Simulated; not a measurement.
Born–Oppenheimer molecular dynamics of CO + ClH3Si (7 atoms, charge 0, multiplicity 1). It starts from a relaxed structure.

The calculation used RKS BHLYP-D4/STO-3G.

```json
{
  "ensemble": "NVT, Langevin thermostat",
  "time step": "0.5 fs",
  "steps asked": "600",
  "set temperature": "500 K",
  "friction": "0.001 /fs",
  "seed": "730280"
}
```

First frame:

```xyz
7
Properties=species:S:1:pos:R:3
C -0.472 -0.188 -3.123
O -0.307 -0.127 -1.968
Si 0.130 0.052 0.851
Cl 0.455 0.187 2.918
H -1.093 0.743 0.576
H 0.039 -1.341 0.534
H 1.250 0.673 0.212
```

(1) How far do the bonds stretch over the last three quarters of this one trajectory? (Pairs bonded in most of those frames.)

Results:

(1) 
| bond | mean (Å) | spread (Å) | shortest | longest |
| --- | --- | --- | --- | --- |
| C1–O2 | 1.168 | 0.007 | 1.15 | 1.18 |
| Si3–Cl4 | 2.101 | 0.042 | 2.03 | 2.16 |
| Si3–H5 | 1.433 | 0.015 | 1.39 | 1.47 |
| Si3–H6 | 1.438 | 0.042 | 1.36 | 1.52 |
| Si3–H7 | 1.435 | 0.019 | 1.40 | 1.47 |

Mean temperature of the second half: 288 K. The mean temperature of the second half is 42 % below the set value. A run of 0.3 ps of so small a system gives no equilibrium averages. Limits of this set-up: minimal basis.

Time of the run: 12 min on 1 thread of Arm Neoverse V1 (shared host), peak memory 0.09 GiB.
